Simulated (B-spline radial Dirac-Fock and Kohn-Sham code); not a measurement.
Atomic SCF run for At

ΔSCF core binding energies without Breit or QED terms, calculated with a radial finite-basis atomic code. Keys: rel is the Hamiltonian (dirac, or spin-free x2c and nr, where L3 and M5 stand for the whole 2p and 3d shells), method is hf or an exchange,correlation pair (spin-unpolarised, also for the hole states), nuc the nuclear model, radius_factor scales its radius, rmax is the box in bohr, h the logarithmic mesh step, order the B-spline order, points the quadrature points per cell, c_factor scales the speed of light, and damp, ndamp, maxit and tol steer the iteration. The run stops when the commutator error falls below 10·tol·max(1, Z/10), or the numerical noise floor, and the energy has settled to about 1e-8 Ha; the virial ratio is −V/T.

Input (task.json):

```json
{"items": [{"Z": 85, "q": 0, "cfg": [[1, 0, 2], [2, 0, 2], [2, 1, 6], [3, 0, 2], [3, 1, 6], [3, 2, 10], [4, 0, 2], [4, 1, 6], [4, 2, 10], [4, 3, 14], [5, 0, 2], [5, 1, 6], [5, 2, 10], [6, 0, 2], [6, 1, 5]], "A": 210, "rrms": 5.5391, "do": "settings", "holes": ["K", "L3", "M5"],
  "settings": [{"rel": "dirac", "method": "hf", "nuc": "fermi", "radius_factor": 1.0, "rmax": 45.0, "h": 0.3, "order": 8, "points": 10, "c_factor": 1.0, "maxit": 60, "damp": 0.8, "ndamp": 3, "tol": 1e-08}]}]}
```

Command: `python xray2_run.py task.json out`

Ground-state iterations:

```
iter   energy (Ha)        error
   1   -22908.57855496  2.46e+00
   2   -22909.39132113  1.85e-01
   3   -22909.59646428  1.17e-01
   4   -22909.67921215  7.45e-02
   5   -22909.70266011  6.16e-02
   6   -22909.73725529  5.43e-03
   7   -22909.73758928  5.42e-04
   8   -22909.73759568  9.63e-05
   9   -22909.73759615  1.52e-05
  10   -22909.73759616  2.19e-06
  11   -22909.73759616  3.41e-07
```

The ground state converged in 11 iterations, with total energy -22909.73760 Ha, virial ratio 1.84858 and highest orbital energy -9.33 eV. ΔSCF binding energies: K (1s) 96285.3 eV, L3 (2p3/2) 14258.6 eV, M5 (3d5/2) 2793.4 eV.
